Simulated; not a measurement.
Se, configuration [Ar] 3d8 4s2 4p4 5p2 (not the ground configuration).

Calculated with a radial shooting solver on a logarithmic mesh with Libxc functionals: scalar-relativistic Kohn-Sham, SCAN, spin-polarised, spherical densities, finite nucleus; open shells are filled with parallel spins first; meta-GGA in the generalised Kohn-Sham scheme; Fermi nuclear charge, rms radius 4.14 fm.

Energy parts (eV):
part                       energy
total                  -65999.902
kinetic                 67357.580
electron-nucleus      -158009.165
Hartree                 27010.204
exchange-correlation    -2358.522

Orbitals (lengths in bohr, moments of r in powers of bohr):
orbital  occ.  eigenvalue (eV)      <r>
1s up       1        -12582.29  0.04409
1s down     1        -12582.00  0.04409
2s up       1        -1669.215   0.1958
2s down     1        -1666.259   0.1956
2p up       3        -1471.110   0.1712
2p down     3        -1468.751   0.1710
3s up       1        -260.0481   0.5623
3s down     1        -255.6127   0.5639
3p up       3        -196.9549   0.5735
3p down     3        -192.4313   0.5756
3d up       5         -93.8907   0.5867
3d down     3         -89.0025   0.5911
4s up       1         -35.7753    1.567
4s down     1         -32.4775    1.595
4p up       3         -21.3300    1.793
4p down     1         -18.3745    1.837
5p up       2          -2.4247    5.804

The highest occupied level is 5p up at -2.425 eV. The electron density at the nucleus is 4.029e+04 e/bohr^3 (large components only). The spin density at the nucleus is 0.772 e/bohr^3 (1s -0.436, 2s -3.904, 3s 3.519, 4s 1.593).

Empty levels of this run are not shown, since the potential may be unsettled where no density lies.

Time and hardware: the run behind this needed 0.3 s (wall time) on one thread (processor not recorded).
